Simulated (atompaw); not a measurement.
How hard is this iron (Fe) PAW (atompaw) potential?

- Element: Fe (Z = 26)
- Generator: atompaw 4.2.0.5
- Type: PAW
- Functional: PBE
- Relativity: scalar-relativistic
- Frozen core: [Ar]
- Valence charge: 8
- Reference configuration: 3d6 4s2 4p0
- Partial waves: 4s (bound): rc 2.50 bohr; 4s channel at 0.65 Ry: rc 2.50 bohr; 4p (bound, empty): rc 2.50 bohr; 4p channel at 3.15 Ry: rc 2.50 bohr; 3d (bound): rc 0.95 bohr; 3d channel at 0.15 Ry: rc 0.95 bohr
- Local potential: troulliermartins scheme with l = 3 at 0 Ry, radius 2.30 bohr
- Core correction: smooth core density matched at 2.20 bohr
- Augmentation charge: sinc compensation charge, radius 1.85 bohr; PAW radius 2.50 bohr; waves and projectors: custom rrkj gramschmidtortho

The pseudo-atom Hamiltonian at the reference potential is diagonalised in spherical Bessel functions j_l(qr) that vanish at 20 bohr, with q² up to the cutoff. All-electron valence levels (Ry): 4s -0.3890, 4p -0.0974, 3d -0.5516.

**Question.** How do the lowest levels (Ry) of each channel move with the cutoff, and are there ghosts?

**Answer.**

```json
{"cutoff (Ry)": "8", "s #1": "-0.3889", "s #2": "0.0034", "p #1": "-0.0974", "p #2": "0.0473", "d #1": "0.0568", "f #1": "0.1109", "Σ f·Δε (mRy)": "3649.9"}
{"cutoff (Ry)": "18", "s #1": "-0.3890", "s #2": "0.0034", "p #1": "-0.0974", "p #2": "0.0473", "d #1": "0.0554", "f #1": "0.1109", "Σ f·Δε (mRy)": "3641.4"}
{"cutoff (Ry)": "30", "s #1": "-0.3890", "s #2": "0.0034", "p #1": "-0.0974", "p #2": "0.0473", "d #1": "0.0520", "f #1": "0.1109", "Σ f·Δε (mRy)": "3621.2"}
{"cutoff (Ry)": "50", "s #1": "-0.3890", "s #2": "0.0034", "p #1": "-0.0974", "p #2": "0.0473", "d #1": "-0.1557", "f #1": "0.1109", "Σ f·Δε (mRy)": "2374.9"}
{"cutoff (Ry)": "70", "s #1": "-0.3890", "s #2": "0.0034", "p #1": "-0.0974", "p #2": "0.0473", "d #1": "-0.4397", "f #1": "0.1109", "Σ f·Δε (mRy)": "670.7"}
{"cutoff (Ry)": "110", "s #1": "-0.3890", "s #2": "0.0034", "p #1": "-0.0974", "p #2": "0.0473", "d #1": "-0.5490", "f #1": "0.1109", "Σ f·Δε (mRy)": "15.2"}
{"cutoff (Ry)": "160", "s #1": "-0.3890", "s #2": "0.0034", "p #1": "-0.0974", "p #2": "0.0473", "d #1": "-0.5508", "f #1": "0.1109", "Σ f·Δε (mRy)": "4.3"}
{"cutoff (Ry)": "260", "s #1": "-0.3890", "s #2": "0.0034", "p #1": "-0.0974", "p #2": "0.0473", "d #1": "-0.5514", "f #1": "0.1109", "Σ f·Δε (mRy)": "0.4"}
{"cutoff (Ry)": "400", "s #1": "-0.3890", "s #2": "0.0034", "p #1": "-0.0974", "p #2": "0.0473", "d #1": "-0.5515", "f #1": "0.1109", "Σ f·Δε (mRy)": "0.0"}
```

Result: no extra level below or beside the all-electron valence levels (s, p, d, f tested); 10 mRy is reached at 120 Ry and 1 mRy at 200 Ry.

The atompaw run behind this took 5.3 s of wall time on one thread (processor not recorded).
